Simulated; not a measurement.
The same ligand exchange along the group Al, Ga, In.

Computed with an electronic-structure code on PBE0-D4/def2-TZVP structures; ΔE is electronic, products minus reactants. CCSD(T)/CBS is the MP2 limit (def2-TZVPP, def2-QZVPP) plus CCSD(T) − MP2 in def2-TZVPP, frozen cores. This one scheme is used for every species. DFT in def2-TZVPP. def2 core potentials past Kr. For Br, Ga, In outer-core shells are correlated without core-valence functions, which leaves a few kJ/mol of doubt a bond. Scalar relativity is left out up to krypton. Each species was taken in one conformer, which may not be the lowest.

| reaction | CCSD(T)/CBS(def2) (kcal/mol) |
| --- | --- |
| `[OH][Al]([SH])[O][SiH3]` + `C=C(N)Br` → `C=C(Br)N[SiH3]` + `[OH][Al]([OH])[SH]` | 14.3 |
| `[OH][Ga]([SH])[O][SiH3]` + `C=C(N)Br` → `C=C(Br)N[SiH3]` + `[OH][Ga]([OH])[SH]` | 11.7 |
| `[OH][In]([SH])[O][SiH3]` + `C=C(N)Br` → `C=C(Br)N[SiH3]` + `[OH][In]([OH])[SH]` | ? |

(1) Fill in the missing values. (Estimate.)

Largest T1 diagnostic: 0.016, for `[OH][In]([OH])[SH]`.

## Answers

(1) The program gave: `[OH][In]([SH])[O][SiH3]` + `C=C(N)Br` → `C=C(Br)N[SiH3]` + `[OH][In]([OH])[SH]`: +13.1 kcal/mol.

Wall times of runs on species here: CCSD(T)/def2-TZVPP single point (8 runs), 4.9 s to 5.9 min each. They ran on 2 to 4 threads of various AMD EPYC, Arm Neoverse and Intel Xeon processors (where recorded), plus one NVIDIA H100 GPU for 2 of the runs. Some shared hosts and GPUs; development build.
